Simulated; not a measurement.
The numbers below are computed, except where a source is named.
The astatine ion At5+, configuration [Hg]. Level of theory: scalar-relativistic Kohn-Sham, LB94 model potential, spin-polarised, spherical densities, finite nucleus; Fermi nuclear charge, rms radius 5.5391 fm (a radial shooting solver on a logarithmic mesh with Libxc functionals).

Radial electron density D(r) = 4 pi r^2 rho(r):

| r (bohr) | D(r) (e/bohr) |
|---|---|
| 0.0005912 | 6.919 |
| 0.0007885 | 10.54 |
| 0.001052 | 15.85 |
| 0.001414 | 23.72 |
| 0.001886 | 34.37 |
| 0.002515 | 48.46 |
| 0.003355 | 65.86 |
| 0.004511 | 85.89 |
| 0.006016 | 104.3 |
| 0.008024 | 117.1 |
| 0.0107 | 119.8 |
| 0.01427 | 113.0 |
| 0.01919 | 106.3 |
| 0.0256 | 115.3 |
| 0.03414 | 142.6 |
| 0.04553 | 162.9 |
| 0.06122 | 149.1 |
| 0.08165 | 128.4 |
| 0.1089 | 143.7 |
| 0.1452 | 150.0 |
| 0.1937 | 106.0 |
| 0.2605 | 92.35 |
| 0.3474 | 104.9 |
| 0.4633 | 69.77 |
| 0.618 | 35.99 |
| 0.8308 | 27.84 |
| 1.108 | 18.11 |
| 1.478 | 7.906 |
| 1.971 | 2.489 |
| 2.629 | 0.4529 |
| 3.535 | 0.02855 |
| 4.715 | 0.0004635 |

D(r) has 4 maxima, at r = 0.00996, 0.0474, 0.131, 0.334 bohr, and minima at 0.0195, 0.0836, 0.237 bohr, inside which lie 1.86, 10.92, 30.12 electrons.

Run time: the run behind this took 3.4 s of wall time on one thread (processor not recorded).
